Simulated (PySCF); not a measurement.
## Structure elucidation problem

Molecular formula: C₈H₆N₂. Simulated spectra:

¹H NMR (300 MHz, computed): δ 6.06 (m, 1H), 5.65 (m, 1H), 2.87 (m, 1H), 2.51 (m, 1H), 1.71 (d, J = 5.1 Hz, 1H), 0.63 (d, J = 5.1 Hz, 1H).

¹³C{¹H} NMR (computed): δ 144.0 (CH), 142.5 (CH), 125.1 (C), 123.4 (C), 41.9 (CH2), 33.8 (CH2), 31.7 (C), 23.4 (C).

One computed conformer, no solvent model, non-relativistic Hamiltonian. Geometry: PBE0-D3(BJ)/def2-SVP; B3LYP/pcJ-1 coupling constants (without the spin–dipole term); CAM-B3LYP/pcSseg-1 with gauge-including orbitals; PySCF 2.14.0 with density-fitted response routines.

Chemical shifts δ = σref − σ; ¹H, ¹³C against TMS, all at this level.

Question: Deduce the structure.

Answer: 
1. The formula gives 7 degrees of unsaturation (2 rings in the answer).
2. 8 carbon signals for 8 carbons: no two carbons are equivalent.
3. Carbon types of the structure: 4 × C, 2 × CH, 2 × CH2, which accounts for all hydrogens.
4. δC 144.0, 142.5: alkene CH; an sp2 carbon of a C=C bond.
5. δC 125.1, 123.4: nitrile carbon; this is the usual window of a C≡N carbon, which has no attached hydrogen.
6. δC 41.9: allylic sp3 CH2; saturated and bonded to C and H only.
7. δC 33.8, 31.7, 23.4: three-membered-ring carbon.
8. δH 6.06, 5.65: hydrogen on an alkene CH; attached to an sp2 carbon and in the plane of the double bond.
9. δH 2.87, 2.51: hydrogen on an allylic sp3 CH2; allylic position.
10. δH 1.71, 0.63: hydrogen on a three-membered-ring carbon.
11. The protons at 2.51 and 2.87 share a coupling of 21.4 Hz (geminal).
12. The protons at 5.65 and 6.06 share a coupling of 6.9 Hz (vicinal, cis across C=C).
13. The protons at 1.71 and 0.63 share a coupling of 5.1 Hz (geminal).
14. The protons at 2.51 and 5.65 share a coupling of 3.1 Hz (vicinal).

Structure: SMILES C1[C@]2(C#N)CC=C[C@@]21C#N.

The data come from this structure; uniqueness wasn't tested.

Splittings below 1 Hz are ignored in the labels, and close J values are merged. Unscaled 3J(H,H) at this level run about 10 % above measured values. Shifts are as computed, not scaled to solution data. Of 1211 compounds with measured shifts, 218 miss one by over three times the rms of a fit or turn the order of signals round; such compounds aren't used in these exercises.

Wall-clock times with 16 atoms in the input: CAM-B3LYP/pcSseg-1 NMR shielding, 30 s; B3LYP/pcJ-1 indirect spin-spin coupling, 49 s. They ran on one thread (processor not recorded). Each time covers all that its run computed.
